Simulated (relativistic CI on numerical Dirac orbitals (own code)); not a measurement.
## Inner-shell lines of Rn56+

Calculated at this level of theory: Dirac-Coulomb-Breit CI, KLI orbitals optimised for each configuration, QED by a radiative potential, valence Slater integrals scaled by 0.9 (own radial code, finite nucleus).

Configurations in the expansion (outside the closed core [Ar]): 3d¹⁰4s², 3d⁹4s²4p, 3d⁹4s²4f, 3d⁹4s²5p, 3d⁹4s4p², 3d¹⁰4s4p, 3d⁹4s4p4f. Levels of other configurations are missing.

The table holds the strongest lines. The upper levels have an inner-shell vacancy. Auger decay, open to those above the ionisation limit, is not computed, and radiative decays to configurations outside the model are missing too. Absolute energies can be off by a few tenths of a per cent, and at this charge the scaling can make term splittings too narrow, so close lines can change order. LS names give the leading component, which can be well under half, for lower levels too. Brackets number the levels in order of energy.

```tsv
E (eV)	Upper	Lower	A (s⁻¹)	gA (s⁻¹)
3091.6	3d⁹4s4p4f ³P0 [136]	3d¹⁰4s4p ³P°1 [3]	4.30e+14	4.30e+14
3092.2	3d⁹4s4p4f ³D1 [133]	3d¹⁰4s4p ³P°0 [2]	4.22e+14	1.27e+15
3092.2	3d⁹4s4p4f ³D1 [137]	3d¹⁰4s4p ³P°1 [3]	4.28e+14	1.28e+15
3092.4	3d⁹4s4p4f ³D2 [138]	3d¹⁰4s4p ³P°1 [3]	4.21e+14	2.11e+15
3092.8	3d⁹4s4p4f ¹F3 [245]	3d¹⁰4s4p ³P°2 [4]	6.16e+13	4.31e+14
3093.3	3d⁹4s4p4f ³P2 [247]	3d¹⁰4s4p ³P°2 [4]	4.07e+14	2.03e+15
3093.9	3d⁹4s4p4f ³D1 [255]	3d¹⁰4s4p ¹P°1 [5]	4.33e+14	1.30e+15
3093.9	3d⁹4s4p4f ³F2 [256]	3d¹⁰4s4p ¹P°1 [5]	4.20e+14	2.10e+15
3094.0	3d⁹4s²4f ³D°1 [79]	3d¹⁰4s² ¹S0 [1]	4.30e+14	1.29e+15
3094.3	3d⁹4s4p4f ³D3 [248]	3d¹⁰4s4p ³P°2 [4]	3.47e+14	2.43e+15
3096.2	3d⁹4s4p4f ³P1 [251]	3d¹⁰4s4p ³P°2 [4]	4.05e+14	1.21e+15
3097.1	3d⁹4s4p4f ³P0 [257]	3d¹⁰4s4p ¹P°1 [5]	4.48e+14	4.48e+14
3199.0	3d⁹4s4p4f ⁵P3 [274]	3d¹⁰4s4p ³P°2 [4]	3.79e+13	2.65e+14
3201.3	3d⁹4s4p4f ³D2 [158]	3d¹⁰4s4p ³P°1 [3]	3.16e+13	1.58e+14
3205.8	3d⁹4s4p4f ³D1 [161]	3d¹⁰4s4p ³P°1 [3]	5.77e+13	1.73e+14
3208.2	3d⁹4s4p4f ³P1 [156]	3d¹⁰4s4p ³P°0 [2]	7.15e+13	2.15e+14
3212.0	3d⁹4s4p4f ³P2 [292]	3d¹⁰4s4p ³P°2 [4]	1.77e+14	8.84e+14
3215.0	3d⁹4s4p4f ³D1 [161]	3d¹⁰4s4p ³P°0 [2]	6.43e+14	1.93e+15
3215.1	3d⁹4s4p4f ³D2 [169]	3d¹⁰4s4p ³P°1 [3]	7.10e+14	3.55e+15
3216.3	3d⁹4s4p4f ³P2 [297]	3d¹⁰4s4p ³P°2 [4]	4.09e+14	2.05e+15
3216.4	3d⁹4s4p4f ³P0 [170]	3d¹⁰4s4p ³P°1 [3]	7.70e+14	7.70e+14
3216.7	3d⁹4s4p4f ³P1 [171]	3d¹⁰4s4p ³P°1 [3]	7.02e+14	2.11e+15
3217.6	3d⁹4s4p4f ¹P1 [317]	3d¹⁰4s4p ¹P°1 [5]	7.56e+14	2.27e+15
3217.7	3d⁹4s4p4f ³P1 [298]	3d¹⁰4s4p ³P°2 [4]	6.74e+14	2.02e+15
3217.7	3d⁹4s²4f ¹P°1 [139]	3d¹⁰4s² ¹S0 [1]	7.60e+14	2.28e+15
3218.0	3d⁹4s4p4f ³F2 [299]	3d¹⁰4s4p ³P°2 [4]	9.35e+13	4.68e+14
3218.4	3d⁹4s4p4f ¹D2 [318]	3d¹⁰4s4p ¹P°1 [5]	7.21e+14	3.61e+15
3219.3	3d⁹4s4p4f ³D1 [300]	3d¹⁰4s4p ³P°2 [4]	5.85e+13	1.76e+14
3219.4	3d⁹4s4p4f ³D3 [301]	3d¹⁰4s4p ³P°2 [4]	5.31e+14	3.72e+15
3220.6	3d⁹4s4p4f ³G3 [303]	3d¹⁰4s4p ³P°2 [4]	2.42e+13	1.69e+14
3220.7	3d⁹4s4p4f ¹S0 [319]	3d¹⁰4s4p ¹P°1 [5]	7.83e+14	7.83e+14
3221.2	3d⁹4s4p4f ³D3 [304]	3d¹⁰4s4p ³P°2 [4]	1.12e+14	7.82e+14
3221.6	3d⁹4s4p4f ³P2 [305]	3d¹⁰4s4p ³P°2 [4]	5.40e+13	2.70e+14
3226.0	3d⁹4s4p4f ³P1 [171]	3d¹⁰4s4p ³P°0 [2]	4.11e+13	1.23e+14
3227.5	3d⁹4s4p4f ³D3 [311]	3d¹⁰4s4p ³P°2 [4]	2.20e+13	1.54e+14
```

Timing: the run behind this took 1.1 s of wall time on one thread (processor not recorded).
